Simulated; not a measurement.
`C[CH2][InH][F]` + `[Cl][Ag]` → `C[CH2][In]([F])[Cl]` + `[AgH]` at 500 K and 1 bar (redistribution).

Program: an electronic-structure code. Geometries: PBE0-D4/def2-TZVP. ΔE: electronic, gas phase. CBS: MP2 limit from def2 TZ/QZ plus the TZ coupled-cluster correction, frozen cores. def2 core potentials past Kr. For Ag, In outer-core shells are correlated without core-valence functions, which leaves a few kJ/mol of doubt a bond. One conformer a species, not always the lowest.

| species | CCSD(T)/CBS energy (Eh) | H − E (kJ/mol) | S (J/(mol·K)) |
| --- | --- | --- | --- |
| `C[CH2][InH][F]` | -369.34165 | 233.2 | 416.4 |
| `[Cl][Ag]` | -606.73060 | 19.0 | 265.0 |
| `C[CH2][In]([F])[Cl]` | -828.58684 | 226.1 | 460.5 |
| `[AgH]` | -147.49153 | 25.3 | 219.9 |

H − E and S are ideal-gas, rigid-rotor, harmonic terms from PBE0-D4/def2-TZVP, for one conformer and one mirror image of each species. 1 Eh = 2625.50 kJ/mol, R = 8.31446 J/(mol·K).

Task: By hand: ΔE, ΔH, ΔS and ΔG.

Result: ΔE = (-828.58684) + (-147.49153) − (-369.34165) − (-606.73060) = -0.00612 Eh = -16.1 kJ/mol. Δ(H − E) = 226.1 + 25.3 − 233.2 − 19.0 = -0.8, so ΔH = -16.9 kJ/mol. ΔS = 460.5 + 219.9 − 416.4 − 265.0 = -1.0 J/(mol·K). ΔG = -16.9 − 500 × (-1.0)/1000 = -16.4 kJ/mol.

Task: By hand: the equilibrium constant, and the temperature at which ΔG would vanish if ΔH and ΔS stayed fixed.

Result: log₁₀ K = −ΔG/(RT ln 10) = 1.7. ΔG = 0 at ΔH/ΔS = 16900 K, far beyond where these terms or the molecules hold.

The number of gas molecules stays the same, so ΔS is small and ΔH decides. A doubt of 5 kJ/mol in ΔE shifts log₁₀ K by 0.5 here. Other conformers and mirror images would add mixing entropy, several J/(mol·K) or more a flexible species. Modes under 60 cm⁻¹, often nearly free rotors, make the harmonic entropy too high. These are equilibria of isolated gas molecules and say nothing of rates. Largest T1 diagnostic: 0.026 (customary marks: 0.02 for closed shells, 0.045 for open ones).

Wall-clock times of runs on species here (2 to 10 atoms): PBE0-D4/def2-TZVP relaxation (4 runs), 3.6 to 91 s each; PBE0-D4/def2-TZVP vibrational analysis (4 runs), 7.5 s to 3.2 min each. They ran on 2 to 4 threads of AMD EPYC 7R13 or Arm Neoverse V2 (where recorded). Some hosts were shared, and the program was a development build.
